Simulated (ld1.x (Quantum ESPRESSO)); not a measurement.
# Mn (Z = 25): ultrasoft pseudisation with PBE, scalar-relativistic reference atom.

The input file (ld1.x (Quantum ESPRESSO) 7.5):

```
&input
   title='Mn', zed=25., rel=1, dft='PBE', iswitch=3,
   config='[Ar] 3d5 4s2 4p0',
   nld=3, rlderiv=2.55, eminld=-2.0, emaxld=5.0, deld=0.02
 /
 &inputp
   pseudotype=3, tm=.true., lloc=-1, rcloc=1.55,
   nlcc=.false.,
   which_augfun='PSQ', rmatch_augfun=1.65,
   file_pseudopw='Mn.UPF', file_wfcaegen='ae.wfc', file_wfcncgen='nc.wfc', file_beta='beta', file_chi='chi', file_wfcusgen='us.wfc'
 /
6
4S  1  0   2.00   0.00  1.90  2.05  0.0
4S  1  0   0.00   0.15  1.90  2.05  0.0
4P  2  1   0.00   0.00  2.15  2.35  0.0
4P  2  1   0.00   0.25  2.15  2.35  0.0
3D  3  2   5.00   0.00  1.75  2.10  0.0
3D  3  2   0.00  -0.15  1.75  2.10  0.0
 &test
   configts(1)='3d5 4s2 4p0'
 /
```

Command:

```bash
ld1.x < Mn.in > Mn.out
```

The program printed (shortened: banner, matrices, multipoles, cross overlaps and the repeated all-electron block are left out):

```
[... start of the log left out ...]

     ------------------------ End of All-electron run ------------------------

     --------------------- Generating US pseudopotential ---------------------

      Generating local potential from pseudized AE potential:
      Matching radius rcloc =   1.5500

      Local pseudo, rcloc= 1.539 Estimated cut-off energy=    10.48 Ry
      Wfc-us  4S rcutus= 2.026  Estimated cut-off energy=    29.28 Ry
      Wfc-us  4S rcutus= 2.026  Estimated cut-off energy=    10.65 Ry
      Wfc-us  4P rcutus= 2.354  Estimated cut-off energy=    12.72 Ry
      Wfc-us  4P rcutus= 2.354  Estimated cut-off energy=    13.12 Ry
      Wfc-us  3D rcutus= 2.077  Estimated cut-off energy=    27.20 Ry
      Wfc-us  3D rcutus= 2.077  Estimated cut-off energy=    35.87 Ry

     Q pseudized with Bessel functions
     Expected ecutrho=     151.8453 due to l1=  2   l2=  2

       Warning: n=1, l=0 expected 0 nodes, found 1
       Setting wfc to zero for this iteration
       (This warning will only be printed once per wavefunction)

       Zero norm: self consistency problem; state:  2 (l=  0, j=0.0)

     ------------------- End of pseudopotential generation -------------------

     Computing logarithmic derivative in   2.55332
       Zero norm: self consistency problem; state:  2 (l=  0, j=0.0)

 %%%%%%%%%%%%%%%%%%%%%%%%%%%%%%%%%%%%%%%%%%%%%%%%%%%%%%%%%%%%%%%%%%%%%%%%%%%%%%
     Error in routine chargeps (1):
     negative rho
 %%%%%%%%%%%%%%%%%%%%%%%%%%%%%%%%%%%%%%%%%%%%%%%%%%%%%%%%%%%%%%%%%%%%%%%%%%%%%%

     stopping ...
```

The run stopped because the pseudo-density turned negative during the self-consistent test, most likely because a state had been found with a wrong node count and its wave set to zero before.

The run took about 1.2 s on one core of a shared server CPU.
